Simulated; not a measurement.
Computed with an electronic-structure code on PBE0-D4/def2-TZVP structures; ΔE is electronic, products minus reactants. CCSD(T)/CBS is the MP2 limit (def2-TZVPP, def2-QZVPP) plus CCSD(T) − MP2 in def2-TZVPP, frozen cores. This one scheme is used for every species. Functionals use def2-TZVPP. HSE06 is defined as in plane-wave codes. def2 core potentials past Kr. For Se, Sn outer-core shells are correlated without core-valence functions, which leaves a few kJ/mol of doubt a bond. Scalar relativity is left out up to krypton. Each species was taken in one conformer, which may not be the lowest.

Consider the formal exchange of groups at the Se–Si bond: `C[Se][SiH2]Cl` + `[Cl][SnH3]` → `C[Se][SnH2][Cl]` + `[SiH3]Cl`.

```
   level  ΔE (kJ/mol)
 BLYP-D4        -17.7
HSE06-D4        -11.8
PBE-QIDH        -12.3
     PBE        -12.0
```

(1) What does CCSD(T)/CBS give? (An estimate is asked.)

Largest T1 diagnostic among the species: 0.012.

Results:

(1) The calculation gave: -19.4 kJ/mol. The listed levels differ from it by 1.7, 7.6, 7.1, 7.4 kJ/mol.

Leaving LDA and LC-ωPBE aside and taking each functional with its dispersion term where it has one, the values, not all of them listed here, spread over 13.3 kJ/mol, from BHLYP-D4 to B97M-V. LDA lies +6.4 kJ/mol from PBE without D4. In def2-TZVPP, CCSD(T) changes the Hartree–Fock value by +6.9 kJ/mol (the triples alone add +0.3 kJ/mol) and MP2 changes it by +4.9 kJ/mol.

CCSD(T)/CBS has its own doubt, a few kJ/mol and more with outer-core shells, so smaller differences from it don't rank the levels.

Wall times of runs on species here (5 to 9 atoms): BLYP-D4/def2-TZVPP single point (4 runs), 0.9 to 2.7 s each; BHLYP-D4/def2-TZVPP single point (4 runs), 1.1 to 4.4 s each; PBE0-D4/def2-TZVP relaxation (4 runs), 5.5 to 36 s each; PBE0-D4/def2-TZVP vibrational analysis (4 runs), 13 s to 2.9 min each. They ran on 2 to 4 threads of Arm Neoverse V2 (where recorded). Some hosts were shared, so the times are rough. The program was a development build.
